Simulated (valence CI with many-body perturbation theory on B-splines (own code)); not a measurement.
Rg⁹⁷⁺: electric-dipole lines

Computed by configuration interaction combined with many-body perturbation theory (CI+MBPT): four valence electrons over a frozen Dirac-Fock core [Ne], a basis of 11 s, 11 p, 10 d, 8 f, 5 g, 2 h functions for each j, with the one-electron correlation potential Σ1, the two-electron term Σ2, the three-electron term Σ3, Breit, model QED; selected CI, second order for the rest, scaled by the run's own slope (own B-spline code, finite nucleus).

The last digits are not significant, and no measured levels were compared; by estimate large intervals hold to a few tenths of a per cent, small ones and those within an open d or f shell to about a per cent. Among the levels kept, up to 900 cm⁻¹ of a level comes from second order outside the variational space, and about a tenth of that is noise between levels of different J, which matters for small intervals. The start configuration was taken from a lighter ion of the sequence.

Lines 151 to 200 of 535 in falling wavelength, among levels below 10020 eV, chosen from the strongest by gf and those to the six lowest levels. Wavelengths and rates use the calculated energies. Electric multipoles are in the length gauge, E1 and E2 with the static RPA response of the core. Weak lines are less certain than strong ones. Lines between different terms over intervals too small for the method are left out, as are lines whose strength nearly cancels. The highest levels of a list are the least certain.

Levels are named by their leading jj configuration (3d3/2^4 stands for four electrons in 3d with j = 3/2), which in mixed levels can hold well under half, so a name can repeat and another be missing. Letters in brackets count levels of one name in rising energy.

| λ vac (Å) | Upper | Lower | A (s⁻¹) | S (a.u.) |
| --- | --- | --- | --- | --- |
| 13.01 | (3p1/2^2 3d3/2 3d5/2) J=3 | (3s 3p1/2 3d3/2^2) J=2 [a] | 7.16e+11 | 5.45e-03 |
| 13.01 | (3s 3p1/2 3d5/2^2) J=1 [a] | (3s 3p1/2 3p3/2 3d5/2) J=1 [a] | 1.62e+12 | 5.27e-03 |
| 12.99 | (3s 3p1/2 3d3/2 3d5/2) J=4 [d] | (3s 3p1/2 3p3/2 3d3/2) J=3 [b] | 8.66e+11 | 8.44e-03 |
| 12.99 | (3s 3p1/2^2 3d5/2) J=2 | (3s 3p1/2^2 3p3/2) J=2 | 3.92e+11 | 2.12e-03 |
| 12.97 | (3s 3p1/2 3d5/2^2) J=4 [a] | (3s 3p1/2 3p3/2 3d5/2) J=4 [a] | 1.65e+12 | 1.60e-02 |
| 9.621 | (3s^2 3p1/2 4p3/2) J=1 | (3s^2 3p1/2 4s) J=1 | 1.01e+13 | 1.33e-02 |
| 9.615 | (3s^2 3p1/2 4p3/2) J=2 | (3s^2 3p1/2 4s) J=1 | 2.89e+13 | 6.35e-02 |
| 9.595 | (3s^2 3p1/2 4p3/2) J=1 | (3s^2 3p1/2 4s) J=0 | 1.98e+13 | 2.59e-02 |
| 4.971 | (3s^2 3p3/2^2) J=2 | (3s^2 3p1/2 3d3/2) J=2 | 1.96e+10 | 5.94e-06 |
| 4.960 | (3s^2 3p3/2^2) J=2 | (3s 3p1/2^2 3p3/2) J=1 | 1.72e+11 | 5.17e-05 |
| 4.893 | (3s^2 3p3/2^2) J=0 | (3s 3p1/2^2 3p3/2) J=1 | 1.64e+11 | 9.47e-06 |
| 4.892 | (3s^2 3p3/2^2) J=2 | (3s 3p1/2^2 3p3/2) J=2 | 5.95e+10 | 1.72e-05 |
| 4.025 | (3s 3p3/2 3d3/2^2) J=3 [a] | (3s 3p1/2 3p3/2 3d3/2) J=2 [f] | 8.49e+12 | 1.91e-03 |
| 4.003 | (3s 3p3/2^2 3d5/2) J=4 [a] | (3s^2 3p3/2 3d5/2) J=3 | 1.95e+13 | 5.55e-03 |
| 3.998 | (3p1/2 3p3/2 3d3/2^2) J=3 | (3s 3p1/2 3d3/2^2) J=2 [b] | 7.76e+12 | 1.71e-03 |
| 3.977 | (3s 3p3/2^2 3d3/2) J=3 [a] | (3s^2 3p3/2 3d3/2) J=2 | 2.85e+13 | 6.19e-03 |
| 3.976 | (3s 3p3/2^2 3d5/2) J=0 | (3s^2 3p3/2 3d5/2) J=1 | 4.28e+13 | 1.33e-03 |
| 3.971 | (3s 3p1/2 3p3/2 3d3/2) J=2 [a] | (3s^2 3p1/2 3d3/2) J=2 | 2.77e+12 | 4.29e-04 |
| 3.965 | (3s 3p1/2 3p3/2^2) J=2 [a] | (3s^2 3p1/2 3p3/2) J=2 | 3.02e+11 | 4.65e-05 |
| 3.964 | (3s 3p1/2 3p3/2 3d3/2) J=2 [a] | (3s 3p1/2^2 3p3/2) J=1 | 1.99e+12 | 3.06e-04 |
| 3.962 | (3s 3p3/2 3d3/2^2) J=2 [a] | (3s 3p1/2 3p3/2 3d3/2) J=1 [d] | 2.65e+13 | 4.07e-03 |
| 3.961 | (3s 3p1/2 3p3/2 3d5/2) J=2 [a] | (3s^2 3p1/2 3d5/2) J=2 | 1.51e+13 | 2.31e-03 |
| 3.957 | (3s 3p1/2 3p3/2 3d3/2) J=1 [a] | (3s^2 3p1/2 3d3/2) J=2 | 1.56e+12 | 1.43e-04 |
| 3.956 | (3s 3p3/2^2 3d3/2) J=2 [b] | (3s^2 3p3/2 3d3/2) J=1 | 2.55e+13 | 3.90e-03 |
| 3.954 | (3s 3p1/2 3p3/2 3d3/2) J=0 | (3s 3p1/2^2 3p3/2) J=1 | 9.30e+11 | 2.84e-05 |
| 3.949 | (3s 3p1/2 3p3/2^2) J=2 [a] | (3s^2 3p1/2 3p3/2) J=1 | 2.68e+13 | 4.08e-03 |
| 3.949 | (3s 3p3/2^2 3d5/2) J=5 | (3s^2 3p3/2 3d5/2) J=4 | 4.00e+13 | 1.34e-02 |
| 3.946 | (3s 3p1/2 3p3/2 3d3/2) J=2 [d] | (3s^2 3p1/2 3d3/2) J=1 | 1.67e+13 | 2.53e-03 |
| 3.945 | (3s 3p1/2 3p3/2 3d3/2) J=3 [a] | (3s^2 3p1/2 3d3/2) J=2 | 1.94e+12 | 4.12e-04 |
| 3.941 | (3s 3p3/2^2 3d5/2) J=4 [a] | (3s^2 3p3/2 3d5/2) J=4 | 2.79e+13 | 7.59e-03 |
| 3.940 | (3p1/2 3p3/2^2 3d3/2) J=1 [a] | (3s 3p1/2 3p3/2 3d3/2) J=1 [b] | 4.83e+13 | 4.38e-03 |
| 3.939 | (3s 3p3/2 3d3/2^2) J=3 [a] | (3s 3p1/2 3p3/2 3d3/2) J=2 [e] | 5.26e+13 | 1.11e-02 |
| 3.939 | (3p1/2 3p3/2^2 3d3/2) J=3 | (3s 3p1/2 3p3/2 3d3/2) J=2 [d] | 8.88e+12 | 1.88e-03 |
| 3.936 | (3p1/2 3p3/2^2 3d3/2) J=0 | (3s 3p1/2 3p3/2 3d3/2) J=1 [c] | 9.31e+13 | 2.80e-03 |
| 3.936 | (3s 3p3/2^2 3d3/2) J=4 | (3s^2 3p3/2 3d3/2) J=3 | 6.96e+13 | 1.89e-02 |
| 3.927 | (3s 3p1/2 3p3/2 3d5/2) J=3 [b] | (3s^2 3p1/2 3d5/2) J=3 | 1.40e+13 | 2.92e-03 |
| 3.925 | (3s 3p3/2^2 3d3/2) J=1 [a] | (3s 3p1/2 3p3/2^2) J=1 [b] | 4.85e+13 | 4.34e-03 |
| 3.924 | (3p1/2 3p3/2^2 3d3/2) J=3 | (3s 3p1/2 3p3/2 3d3/2) J=3 [c] | 7.48e+12 | 1.56e-03 |
| 3.923 | (3p1/2 3p3/2^2 3d3/2) J=4 | (3s 3p1/2 3p3/2 3d3/2) J=3 [c] | 1.25e+13 | 3.36e-03 |
| 3.923 | (3s 3p1/2 3p3/2^2) J=3 | (3s^2 3p1/2 3p3/2) J=2 | 1.88e+13 | 3.92e-03 |
| 3.923 | (3p1/2 3p3/2 3d3/2^2) J=2 [b] | (3s 3p1/2 3d3/2^2) J=1 [b] | 3.79e+13 | 5.64e-03 |
| 3.921 | (3s 3p1/2 3p3/2 3d3/2) J=2 [a] | (3s 3p1/2^2 3p3/2) J=2 | 1.69e+11 | 2.52e-05 |
| 3.916 | (3s 3p1/2 3p3/2 3d5/2) J=4 [b] | (3s^2 3p1/2 3d5/2) J=3 | 9.22e+12 | 2.46e-03 |
| 3.916 | (3p1/2 3p3/2^2 3d3/2) J=2 [a] | (3s 3p1/2 3p3/2 3d3/2) J=2 [c] | 3.44e+13 | 5.09e-03 |
| 3.914 | (3p1/2 3p3/2 3d3/2^2) J=3 | (3p1/2^2 3p3/2 3d3/2) J=3 | 9.97e+12 | 2.07e-03 |
| 3.912 | (3p1/2 3p3/2^2 3d3/2) J=1 [b] | (3s^2 3d3/2^2) J=0 [a] | 5.65e+13 | 5.01e-03 |
| 3.909 | (3p1/2 3p3/2 3d3/2^2) J=4 | (3p1/2^2 3p3/2 3d3/2) J=3 | 1.13e+14 | 2.99e-02 |
| 3.909 | (3s 3p3/2 3d3/2^2) J=2 [a] | (3s 3p1/2 3p3/2 3d3/2) J=2 [d] | 9.12e+12 | 1.34e-03 |
| 3.909 | (3p1/2 3p3/2 3d3/2^2) J=2 [a] | (3p1/2^2 3p3/2 3d3/2) J=1 | 8.84e+12 | 1.30e-03 |
| 3.908 | (3s 3p3/2^2 3d3/2) J=1 [c] | (3s^2 3p3/2 3d3/2) J=2 | 5.48e+13 | 4.84e-03 |

Run time: the calculation behind this needed 2.9 min of wall time on one thread of Intel Xeon Platinum 8259CL (Skylake/Cascade Lake). The host was shared, so the time is rough.
